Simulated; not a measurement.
B3LYP has the VWN-RPA correlation part, as in Gaussian. 

Z-matrix (Å, degrees):
```
Si
Si 1 2.3485
Si 1 2.3509 2 109.31
Si 1 2.3512 2 108.73 3 119.91
Si 1 2.3516 2 109.29 4 119.69
Si 2 2.3545 1 109.74 3 179.64
S 6 2.1834 2 108.69 1 177.41
H 7 1.3662 6 94.38 2 61.21
Si 6 2.3558 7 106.75 8 -176.95
H 9 1.5031 6 112.20 7 -48.35
H 9 1.5099 10 108.27 6 -118.20
Si 2 2.3560 1 110.61 3 -60.28
H 12 1.5096 2 108.96 1 179.91
Si 2 2.3569 1 109.76 3 60.37
H 14 1.5131 2 108.71 1 179.96
Si 3 2.3583 1 109.18 2 179.54
H 16 1.5116 3 109.13 1 -179.77
Si 5 2.3585 1 109.48 2 60.03
H 18 1.5116 5 108.85 1 179.84
Si 5 2.3585 1 109.12 2 179.93
H 20 1.5116 5 108.96 1 -179.62
Si 4 2.3586 1 109.07 2 179.77
H 22 1.5116 4 109.04 1 -179.88
Si 6 2.3587 7 111.89 8 -64.98
H 24 1.5039 6 112.08 7 51.13
H 24 1.5101 25 108.02 6 117.77
Si 4 2.3589 1 109.63 2 -60.16
H 27 1.5117 4 108.62 1 -179.31
Si 3 2.3591 1 109.15 2 -60.34
H 29 1.5117 3 108.86 1 -179.81
Si 3 2.3591 1 109.23 2 59.32
H 31 1.5117 3 108.68 1 -179.75
Si 5 2.3592 1 109.86 2 -59.97
H 33 1.5118 5 108.76 1 -179.31
Si 4 2.3594 1 109.56 2 59.82
H 35 1.5117 4 108.81 1 -179.90
Si 12 2.3594 13 110.41 2 -124.31
H 37 1.5035 12 112.84 13 49.11
H 37 1.5108 38 107.88 10 177.50
Si 14 2.3597 15 109.95 8 -166.73
H 40 1.5035 14 112.60 15 49.31
H 40 1.5108 41 107.94 14 118.15
Si 31 2.3597 32 109.71 3 123.38
H 43 1.5038 31 112.60 32 -50.28
H 43 1.5108 44 107.91 31 -118.16
Si 14 2.3598 15 109.81 8 80.57
H 46 1.5041 14 112.50 15 -49.53
H 46 1.5108 47 107.81 25 179.72
Si 35 2.3599 36 109.67 4 123.52
H 49 1.5036 35 112.27 36 -50.07
H 49 1.5107 50 107.97 35 -118.12
Si 18 2.3600 19 109.82 5 123.63
H 52 1.5037 18 112.49 19 -49.72
H 52 1.5108 53 107.90 18 -118.12
Si 16 2.3601 17 109.73 3 123.49
H 55 1.5039 16 112.49 17 -50.22
H 55 1.5109 56 107.87 53 178.47
Si 12 2.3602 13 110.19 2 122.91
H 58 1.5039 12 112.61 13 -49.01
H 58 1.5109 59 107.82 41 178.75
Si 20 2.3602 21 109.74 5 123.44
H 61 1.5038 20 112.50 21 -49.65
H 61 1.5109 62 107.87 50 178.01
Si 16 2.3606 17 109.74 3 -123.91
H 64 1.5037 16 112.56 17 49.81
H 64 1.5109 65 107.87 44 178.99
```
Charge 0, spin multiplicity 1.

Task: Estimate the total energy, LUMO and vertical ionisation energy (Delta-SCF) that the program with B3LYP-D3(BJ)/def2-SVP // PBE-D3(BJ)/def2-SVP returns for this input.

Result: 
The total energy is -8813.6321 Ha and the LUMO is -1.82 eV. The vertical ionisation energy (Delta-SCF) comes out as 7.77 eV.
